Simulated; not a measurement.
All-electron atom: the californium ion Cf25+ in [Xe] 4f14 5d5. All-electron calculation, non-relativistic Kohn-Sham, TPSS, spin-polarised, spherical densities, point nucleus; open shells are filled with parallel spins first (spin-orbit coupling, left out, can overturn this in heavy ions); meta-GGA in the generalised Kohn-Sham scheme; relativity is left out, which matters for an element this heavy. Program: a radial shooting solver on a logarithmic mesh with Libxc functionals.

Unscreened Slater integrals over Kohn-Sham orbitals (hartree). They are taken over the spin-up orbitals.

\begin{tabular}{lr}
integral & value \\ \hline
F0(5d,5d) & 1.3027 \\
F2(5d,5d) & 0.69566 \\
F4(5d,5d) & 0.48223 \\
F0(5d,5p) & 1.3304 \\
F2(5d,5p) & 0.71368 \\
G1(5d,5p) & 0.90527 \\
G3(5d,5p) & 0.58091 \\
F0(5d,5s) & 1.3436 \\
G2(5d,5s) & 0.70815 \\
F0(5d,4f) & 1.6284 \\
F2(5d,4f) & 0.48095 \\
F4(5d,4f) & 0.24164 \\
G1(5d,4f) & 0.13468 \\
G3(5d,4f) & 0.14560 \\
G5(5d,4f) & 0.12372 \\
F0(5p,5p) & 1.3609 \\
F2(5p,5p) & 0.73798 \\
F0(5p,5s) & 1.3753 \\
G1(5p,5s) & 0.95689 \\
F0(5p,4f) & 1.6813 \\
F2(5p,4f) & 0.51723 \\
G2(5p,4f) & 0.14421 \\
G4(5p,4f) & 0.13827 \\
F0(5s,5s) & 1.3905 \\
F0(5s,4f) & 1.7085 \\
G3(5s,4f) & 0.14663 \\
F0(4f,4f) & 2.9540 \\
F2(4f,4f) & 1.5491 \\
F4(4f,4f) & 1.0068 \\
F6(4f,4f) & 0.73520 \\
\end{tabular}

Derived for the open shells (J is the average intra-shell exchange parameter used in DFT+U). 5d: Racah B = F2/49 - 5 F4/441 = 0.008730 hartree, C = 35 F4/441 = 0.03827 hartree, C/B = 4.38, F4/F2 = 0.693, J = (F2 + F4)/14 = 0.08414 hartree.

Timing: the run behind this took 0.21 s of wall time on one thread (processor not recorded).
